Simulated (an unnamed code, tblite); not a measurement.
Redistribution: CH3I + CHBrI2 → CH2I2 + CH2BrI

Species: CH3I (methyl iodide) `CI`, singlet; CHBrI2 `BrC(I)I`, singlet; CH2I2 (diiodomethane) `ICI`, singlet; CH2BrI (bromoiodomethane) `BrCI`, singlet. The partners trade H for I; both sit on C, so the bond types are kept.

Shapes, held fixed at every level: PBE0-D4/def2-TZVP. Programs: unnamed code, tblite 0.8.0. The zero-point and thermal change to 298 K, harmonic and unscaled (PBE0-D4/def2-TZVP), is +1.3 kJ/mol.

Problem. Estimate ΔH(298 K) of this reaction.

Solution. The highest level, CCSD(T)/def2-TZVPP, gives ΔH(298 K) = -8.5 kJ/mol; the levels span -9.3 to -3.3. The column of differences is taken from that level and isn't an error. No measured value is set beside it here. For atoms past krypton def2 sets carry core potentials with scalar relativity. Relativity is left out for Br unless named. Correlated rows may include outer-core shells of Br, I, which these sets cover unevenly. Core time is wall time times threads, on shared x86 and Arm servers, and rough.

```
               level                   kind  ΔH(298 K) (kJ/mol)  less CCSD(T)/def2-TZVPP core time (sum over the molecules)
            GFN2-xTB         semi-empirical                -9.0                     -0.5                                  –
    SPW92/def2-TZVPP                    LDA                -5.7                     +2.8                               15 s
r2SCAN-D4/def2-TZVPP               meta-GGA                -8.0                     +0.5                               50 s
 BHLYP-D4/def2-TZVPP          global hybrid                -9.2                     -0.7                               44 s
   B2PLYP/def2-TZVPP          double hybrid                -9.1                     -0.6                               63 s
      MP2/def2-TZVPP    perturbation theory                -3.3                     +5.2                                  –
       CCSD/def2-SVP  coupled cluster or CI                -9.3                     -0.8                                  –
  CCSD(T)/def2-TZVPP  coupled cluster or CI                -8.5                      0.0                             21 min
```

Run times on various Arm Neoverse and Intel Xeon processors (where recorded), for example: BHLYP-D4/def2-TZVPP single point in the unnamed code (3 runs, 5 atoms), 0.7 to 7 s each on 2 to 4 threads; r2SCAN-D4/def2-TZVPP single point in the unnamed code (3 runs, 5 atoms), 1.4 to 8 s each on 2 to 4 threads; PBE0-D4/def2-TZVP vibrational analysis in the unnamed code (4 runs, 5 atoms), 15 s to 2.7 min each on 2 to 4 threads. This isn't a like-for-like benchmark. Some hosts were shared, so the times are rough. The unnamed code was a development build.
